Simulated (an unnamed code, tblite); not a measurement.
Cost and result up the ladder for Ga(SeMe2)H3 (C₂H₉GaSe) (13 atoms). The state is a singlet with charge 0. Geometry: PBE0-D4/def2-SVP.

Cartesian coordinates in Å:
```
Ga -0.943 0.189 1.890
Se 0.052 1.039 -0.369
C -0.860 -0.207 -1.541
C 1.746 0.105 -0.256
H -0.851 -1.206 -1.086
H -0.377 -0.212 -2.527
H -1.896 0.144 -1.636
H 1.574 -0.916 0.110
H 2.235 0.099 -1.238
H 2.365 0.654 0.466
H -2.422 0.715 1.723
H 0.039 0.942 2.871
H -0.661 -1.345 1.594
```

The unnamed code on 2 threads of AMD EPYC 7R13 on a shared host; xTB runs through tblite. Times are rough, summed over both states, and most runs start from the orbitals of an earlier one. PBE0-D4/def2-TZVP serves as the yardstick here, not as an exact answer. The other state is a doublet.

The xTB rows come from tblite. LC-ωPBE has ω = 0.4 bohr⁻¹. HOMO above LUMO, or a gap near zero within one spin, warns that the state may not be the lowest or that an electron is smeared out.

Raw xTB energies of ions are shifted by several eV.

```tsv
level	functions	wall time	vertical IE (eV)	difference from PBE0-D4/def2-TZVP (eV)	remarks
GFN2-xTB	35	–	13.45	4.03	–
GFN1-xTB	44	–	14.30	4.88	–
PBE-D4/def2-TZVP	212	12 s	9.10	-0.32	gap within one spin near zero (+1 doublet)
LC-ωPBE/def2-TZVP	212	21 s	9.63	0.21	–
PBE0-D4/def2-TZVP	212	30 s	9.42	0.00	–
```
